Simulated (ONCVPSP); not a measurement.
Which change was made? (Ac, ONCV)

* Element: actinium (Ac)
* Generator: ONCVPSP 4.0.1
* Type: optimised norm-conserving Vanderbilt (ONCV)
* Functional: LDA (Perdew-Wang 92)
* Relativity: fully relativistic
* Frozen core: [Xe] 4f14 5d10
* Valence charge: 11
* Reference configuration: 6s2 6p6 6d1 7s1.75 7p0.25
* Partial waves: 6s+7s: rc 3.00 bohr, ncon 3, nbas 6, qcut 5.1 1/bohr, 2 projectors; 6p+7p: rc 3.35 bohr, ncon 3, nbas 6, qcut 5 1/bohr, 3 projectors, debl 0.8 Ha; 6d: rc 3.70 bohr, ncon 4, nbas 9, qcut 3.6 1/bohr, 3 projectors, debl 2.5 Ha; f scattering state at 0.46 Ha: rc 3.80 bohr, ncon 4, nbas 7, qcut 2.6 1/bohr, 2 projectors, debl 3.9 Ha
* Local potential: polynomial inside 2.05 bohr (lpopt 5, dvloc0 0 Ha)
* Core correction: polynomial model core, fcfact 0.65

Open shells are filled in proportion to 2j + 1.

In the f channel the program set the typed energies aside and used -0.006, 3.894 Ha (j = l + 1/2; the other j can differ).

Cutoffs, loose and tight: the cutoffs (Ha) at which the residual kinetic energy of the hardest occupied pseudo-wave falls to 1 and 0.1 mHa per electron. They do not see the model core or the augmentation charge, which bear on the density cutoff. Test errors are all-electron minus pseudo excitation energies from the reference, over the configurations 6s2 6p6 6d1 7s2 7p0; 6s2 6p6 6d1 7s1 7p0; 6s2 6p6 6d1 7s0 7p0; 6s2 6p6 6d1 7s0 7p1; variants that change the core or the reference have their own tests.

The base gives: outcome: generated, projector energies reset by the program; cutoff, loose: 6.4 Ha; cutoff, tight: 8.4 Ha; bound ghosts: none; GHOST(+) flags above zero: s, p3/2; largest test error (meV): -5.9.

(1) After one change the result is: outcome: generated, projector energies reset by the program; cutoff, loose: 4.5 Ha; cutoff, tight: 19 Ha; bound ghosts: none; GHOST(+) flags above zero: s, p3/2, d5/2, d3/2; largest test error (meV): -15. Which change was it?
A. s: qcut 4.2; p: qcut 4.1; d: qcut 2.9; f: qcut 2.1
B. s: qcut 3.6; p: qcut 3.5; d: qcut 2.5; f: qcut 1.8
C. s: qcut 7.2; p: qcut 7.1; d: qcut 5.1; f: qcut 3.7

Answers

(1) B. The others give: s: qcut 7.2; p: qcut 7.1; d: qcut 5.1; f: qcut 3.7 → outcome: generated, projector energies reset by the program; cutoff, loose: 7.4 Ha; cutoff, tight: 9.7 Ha; bound ghosts: none; GHOST(+) flags above zero: s, p3/2, f7/2, f5/2; largest test error (meV): -4.4 | s: qcut 4.2; p: qcut 4.1; d: qcut 2.9; f: qcut 2.1 → outcome: generated, projector energies reset by the program; cutoff, loose: 5.0 Ha; cutoff, tight: 6.7 Ha; bound ghosts: none; GHOST(+) flags above zero: s, d5/2, d3/2; largest test error (meV): -9.5.

Time and hardware: 4 timed runs behind this took 15 to 18 s of wall time each, on one thread (processor not recorded).
